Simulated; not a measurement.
# Molecular dynamics of BFH$_{6}$O$_{2}$Si

The input (input.yaml):

```yaml
crystal:
  periodic: [false, false, false]
  atoms:
    - { symbol: B, position_ang: [-0.252304, 0.502193, -0.312523] }
    - { symbol: F, position_ang: [1.617632, -0.083676, 2.358597] }
    - { symbol: O, position_ang: [0.877686, -0.263958, -0.257748] }
    - { symbol: H, position_ang: [0.784351, -1.086763, -0.726282] }
    - { symbol: O, position_ang: [-1.34949, 0.017069, -0.982634] }
    - { symbol: H, position_ang: [-1.941114, -0.55505, -0.514094] }
    - { symbol: Si, position_ang: [-0.245338, 2.361027, 0.556054] }
    - { symbol: H, position_ang: [-1.087277, 2.32997, 1.772033] }
    - { symbol: H, position_ang: [1.110256, 2.813845, 0.921341] }
    - { symbol: H, position_ang: [-0.836705, 3.342691, -0.380069] }
    - { symbol: H, position_ang: [1.6317, -0.193047, 1.446323] }
basis:
  gaussian: { orbitals: "6-31G*" }
hamiltonian:
  xc: hf
md:
  timestep: 0.5
  n_steps: 200
  ensemble: nve
  temperature: 100.0
  initial_velocities: maxwell_boltzmann
  seed: 2153
```

Launched with:

```bash
$ dft run input.yaml --threads 1 --pin off --max-ram 2048MiB --backend cpu --events-out ev --progress --plain --runs-dir out
```

It starts at the highest image of a converged band. Of that band: Neighbouring images differ by up to 1.8 eV, so the band resolves the path poorly. A vibrational analysis at the climbing image gives one clearly imaginary mode, 568i cm⁻¹: a first-order saddle point.

Output, in part (one step line in 4, the closing report, with atoms numbered from 0):

```
md step     0: t =     0.00 fs  T =   100.0 K  F+E_penalty+E_count = -15410.39218951 eV  E_kin = 0.116334 eV  conserved = -15410.27585551 eV  (34 SCF iters)
md step     4: t =     2.00 fs  T =    78.8 K  F+E_penalty+E_count = -15410.36706377 eV  E_kin = 0.091638 eV  conserved = -15410.27542528 eV  (26 SCF iters)
md step     8: t =     4.00 fs  T =    64.3 K  F+E_penalty+E_count = -15410.35041966 eV  E_kin = 0.074829 eV  conserved = -15410.27559074 eV  (26 SCF iters)
md step    12: t =     6.00 fs  T =    52.8 K  F+E_penalty+E_count = -15410.33684568 eV  E_kin = 0.061398 eV  conserved = -15410.27544743 eV  (25 SCF iters)
md step    16: t =     8.00 fs  T =    49.8 K  F+E_penalty+E_count = -15410.33357841 eV  E_kin = 0.057894 eV  conserved = -15410.27568486 eV  (25 SCF iters)
md step    20: t =    10.00 fs  T =    36.3 K  F+E_penalty+E_count = -15410.31747318 eV  E_kin = 0.042202 eV  conserved = -15410.27527154 eV  (26 SCF iters)
md step    24: t =    12.00 fs  T =    59.5 K  F+E_penalty+E_count = -15410.34481217 eV  E_kin = 0.069162 eV  conserved = -15410.27564990 eV  (27 SCF iters)
md step    28: t =    14.00 fs  T =    77.1 K  F+E_penalty+E_count = -15410.36528274 eV  E_kin = 0.089751 eV  conserved = -15410.27553149 eV  (25 SCF iters)
md step    32: t =    16.00 fs  T =    87.8 K  F+E_penalty+E_count = -15410.37780107 eV  E_kin = 0.102136 eV  conserved = -15410.27566552 eV  (25 SCF iters)
md step    36: t =    18.00 fs  T =    88.2 K  F+E_penalty+E_count = -15410.37798225 eV  E_kin = 0.102653 eV  conserved = -15410.27532917 eV  (26 SCF iters)
md step    40: t =    20.00 fs  T =   116.0 K  F+E_penalty+E_count = -15410.41069867 eV  E_kin = 0.134986 eV  conserved = -15410.27571279 eV  (26 SCF iters)
md step    44: t =    22.00 fs  T =   129.4 K  F+E_penalty+E_count = -15410.42600074 eV  E_kin = 0.150572 eV  conserved = -15410.27542904 eV  (26 SCF iters)
md step    48: t =    24.00 fs  T =   156.2 K  F+E_penalty+E_count = -15410.45720031 eV  E_kin = 0.181677 eV  conserved = -15410.27552304 eV  (34 SCF iters)
md step    52: t =    26.00 fs  T =   201.2 K  F+E_penalty+E_count = -15410.50946566 eV  E_kin = 0.234063 eV  conserved = -15410.27540240 eV  (35 SCF iters)
md step    56: t =    28.00 fs  T =   270.8 K  F+E_penalty+E_count = -15410.59085903 eV  E_kin = 0.315041 eV  conserved = -15410.27581782 eV  (34 SCF iters)
md step    60: t =    30.00 fs  T =   314.5 K  F+E_penalty+E_count = -15410.64138843 eV  E_kin = 0.365833 eV  conserved = -15410.27555548 eV  (33 SCF iters)
md step    64: t =    32.00 fs  T =   357.6 K  F+E_penalty+E_count = -15410.69171512 eV  E_kin = 0.415967 eV  conserved = -15410.27574768 eV  (33 SCF iters)
md step    68: t =    34.00 fs  T =   388.4 K  F+E_penalty+E_count = -15410.72758176 eV  E_kin = 0.451831 eV  conserved = -15410.27575078 eV  (34 SCF iters)
md step    72: t =    36.00 fs  T =   402.5 K  F+E_penalty+E_count = -15410.74410996 eV  E_kin = 0.468188 eV  conserved = -15410.27592183 eV  (33 SCF iters)
md step    76: t =    38.00 fs  T =   383.2 K  F+E_penalty+E_count = -15410.72146332 eV  E_kin = 0.445841 eV  conserved = -15410.27562231 eV  (33 SCF iters)
md step    80: t =    40.00 fs  T =   361.1 K  F+E_penalty+E_count = -15410.69582534 eV  E_kin = 0.420067 eV  conserved = -15410.27575879 eV  (34 SCF iters)
md step    84: t =    42.00 fs  T =   321.8 K  F+E_penalty+E_count = -15410.65010418 eV  E_kin = 0.374385 eV  conserved = -15410.27571932 eV  (33 SCF iters)
md step    88: t =    44.00 fs  T =   267.5 K  F+E_penalty+E_count = -15410.58680597 eV  E_kin = 0.311158 eV  conserved = -15410.27564800 eV  (34 SCF iters)
md step    92: t =    46.00 fs  T =   213.6 K  F+E_penalty+E_count = -15410.52390637 eV  E_kin = 0.248474 eV  conserved = -15410.27543276 eV  (33 SCF iters)
md step    96: t =    48.00 fs  T =   179.9 K  F+E_penalty+E_count = -15410.48485517 eV  E_kin = 0.209233 eV  conserved = -15410.27562248 eV  (35 SCF iters)
md step   100: t =    50.00 fs  T =   139.2 K  F+E_penalty+E_count = -15410.43749418 eV  E_kin = 0.161948 eV  conserved = -15410.27554583 eV  (34 SCF iters)
md step   104: t =    52.00 fs  T =   101.5 K  F+E_penalty+E_count = -15410.39351120 eV  E_kin = 0.118033 eV  conserved = -15410.27547819 eV  (26 SCF iters)
md step   108: t =    54.00 fs  T =    82.5 K  F+E_penalty+E_count = -15410.37141154 eV  E_kin = 0.095933 eV  conserved = -15410.27547889 eV  (25 SCF iters)
md step   112: t =    56.00 fs  T =    74.9 K  F+E_penalty+E_count = -15410.36271722 eV  E_kin = 0.087101 eV  conserved = -15410.27561584 eV  (26 SCF iters)
md step   116: t =    58.00 fs  T =    58.6 K  F+E_penalty+E_count = -15410.34365992 eV  E_kin = 0.068157 eV  conserved = -15410.27550287 eV  (25 SCF iters)
md step   120: t =    60.00 fs  T =    53.2 K  F+E_penalty+E_count = -15410.33737499 eV  E_kin = 0.061936 eV  conserved = -15410.27543867 eV  (26 SCF iters)
md step   124: t =    62.00 fs  T =    68.2 K  F+E_penalty+E_count = -15410.35500396 eV  E_kin = 0.079394 eV  conserved = -15410.27561037 eV  (25 SCF iters)
md step   128: t =    64.00 fs  T =    74.3 K  F+E_penalty+E_count = -15410.36197110 eV  E_kin = 0.086395 eV  conserved = -15410.27557566 eV  (25 SCF iters)
md step   132: t =    66.00 fs  T =    73.1 K  F+E_penalty+E_count = -15410.36057968 eV  E_kin = 0.085048 eV  conserved = -15410.27553133 eV  (26 SCF iters)
md step   136: t =    68.00 fs  T =    77.3 K  F+E_penalty+E_count = -15410.36548318 eV  E_kin = 0.089968 eV  conserved = -15410.27551529 eV  (26 SCF iters)
md step   140: t =    70.00 fs  T =    83.0 K  F+E_penalty+E_count = -15410.37220410 eV  E_kin = 0.096508 eV  conserved = -15410.27569626 eV  (26 SCF iters)
md step   144: t =    72.00 fs  T =    66.8 K  F+E_penalty+E_count = -15410.35315338 eV  E_kin = 0.077696 eV  conserved = -15410.27545750 eV  (26 SCF iters)
md step   148: t =    74.00 fs  T =    63.3 K  F+E_penalty+E_count = -15410.34917195 eV  E_kin = 0.073675 eV  conserved = -15410.27549717 eV  (26 SCF iters)
md step   152: t =    76.00 fs  T =    76.4 K  F+E_penalty+E_count = -15410.36435593 eV  E_kin = 0.088851 eV  conserved = -15410.27550462 eV  (35 SCF iters)
md step   156: t =    78.00 fs  T =    95.4 K  F+E_penalty+E_count = -15410.38656428 eV  E_kin = 0.110943 eV  conserved = -15410.27562153 eV  (26 SCF iters)
md step   160: t =    80.00 fs  T =   108.9 K  F+E_penalty+E_count = -15410.40211772 eV  E_kin = 0.126745 eV  conserved = -15410.27537290 eV  (25 SCF iters)
md step   164: t =    82.00 fs  T =   149.5 K  F+E_penalty+E_count = -15410.44949428 eV  E_kin = 0.173904 eV  conserved = -15410.27558999 eV  (33 SCF iters)
md step   168: t =    84.00 fs  T =   192.2 K  F+E_penalty+E_count = -15410.49915096 eV  E_kin = 0.223574 eV  conserved = -15410.27557676 eV  (34 SCF iters)
md step   172: t =    86.00 fs  T =   228.7 K  F+E_penalty+E_count = -15410.54169952 eV  E_kin = 0.266082 eV  conserved = -15410.27561791 eV  (34 SCF iters)
md step   176: t =    88.00 fs  T =   263.9 K  F+E_penalty+E_count = -15410.58249009 eV  E_kin = 0.307056 eV  conserved = -15410.27543415 eV  (36 SCF iters)
md step   180: t =    90.00 fs  T =   321.9 K  F+E_penalty+E_count = -15410.65027458 eV  E_kin = 0.374475 eV  conserved = -15410.27579980 eV  (34 SCF iters)
md step   184: t =    92.00 fs  T =   363.3 K  F+E_penalty+E_count = -15410.69828832 eV  E_kin = 0.422625 eV  conserved = -15410.27566314 eV  (34 SCF iters)
md step   188: t =    94.00 fs  T =   397.6 K  F+E_penalty+E_count = -15410.73840587 eV  E_kin = 0.462588 eV  conserved = -15410.27581767 eV  (32 SCF iters)
md step   192: t =    96.00 fs  T =   409.4 K  F+E_penalty+E_count = -15410.75191986 eV  E_kin = 0.476219 eV  conserved = -15410.27570071 eV  (32 SCF iters)
md step   196: t =    98.00 fs  T =   401.6 K  F+E_penalty+E_count = -15410.74313853 eV  E_kin = 0.467151 eV  conserved = -15410.27598741 eV  (33 SCF iters)
md step   200: t =   100.00 fs  T =   345.0 K  F+E_penalty+E_count = -15410.67696119 eV  E_kin = 0.401340 eV  conserved = -15410.27562134 eV  (36 SCF iters)
Total energy: -15410.67696119 eV, -566.3319325919 hartree
Atom 0 at    -0.239634     0.509688    -0.363052 Å, force    -0.156259     0.059805     0.326175 eV/Å
Atom 1 at     1.757171    -0.069004     2.387652 Å, force     0.072821     0.072162     0.341135 eV/Å
Atom 2 at     0.774233    -0.371771    -0.159525 Å, force     0.668327     0.595446     0.349476 eV/Å
Atom 3 at     0.594927    -1.219555    -0.521403 Å, force    -0.179913    -0.592461    -0.395780 eV/Å
Atom 4 at    -1.289074     0.044825    -1.085371 Å, force    -0.956150     0.601200     0.567691 eV/Å
Atom 5 at    -2.065987     0.563674    -0.854651 Å, force     0.444038    -0.511506    -0.788672 eV/Å
Atom 6 at    -0.297883     2.368264     0.555451 Å, force    -0.459200    -0.653381     0.277961 eV/Å
Atom 7 at    -0.891084     2.168028     1.910662 Å, force     0.015720     0.080755    -0.263366 eV/Å
Atom 8 at     1.007589     2.962910     0.740325 Å, force     0.494865     0.333641    -0.079931 eV/Å
Atom 9 at    -1.212661     3.257644    -0.210937 Å, force     0.159457    -0.028180     0.057507 eV/Å
Atom 10 at     1.609673    -0.368937     1.537968 Å, force    -0.103707     0.042521    -0.392196 eV/Å
Dipole moment:    -0.416413    -0.153519    -0.515275 e Å
```

All steps were run. The conserved energy stayed within 0.054 meV per atom of its start (net change 0.021 meV per atom), so the integration is sound. The kinetic energy rose, since the run started high on the potential surface and went downhill. It ends in pieces (BH5O2Si + FH), so much of that is their flight and rotation, not heat. A run of 0.1 ps of so small a system gives no equilibrium averages. The orbitals stay closed-shell, which can raise the energy where a bond breaks towards radicals; this wasn't checked here.

Between its relaxed ends the band would form B1–Si7, F2–H11 and break B1–F2, Si7–H11. These pairs go: B1–Si7 2.05 → 2.07 Å, F2–H11 0.92 → 0.91 Å, B1–F2 3.31 → 3.45 Å, Si7–H11 3.29 → 3.48 Å. In the last frame they stand as after the step (other bonds may differ from the relaxed reactants and products). It ends as BH5O2Si + FH. Pairs count as bonded within 1.25 times the sum of covalent radii (0.12 Å more for H–H).

Last frame:

```xyz
11
Properties=species:S:1:pos:R:3
B -0.240 0.510 -0.363
F 1.757 -0.069 2.388
O 0.774 -0.372 -0.160
H 0.595 -1.220 -0.521
O -1.289 0.045 -1.085
H -2.066 0.564 -0.855
Si -0.298 2.368 0.555
H -0.891 2.168 1.911
H 1.008 2.963 0.740
H -1.213 3.258 -0.211
H 1.610 -0.369 1.538
```

Time of the run: 5.7 min on 1 thread of Arm Neoverse V1, with other jobs on the host, peak memory 0.16 GiB.
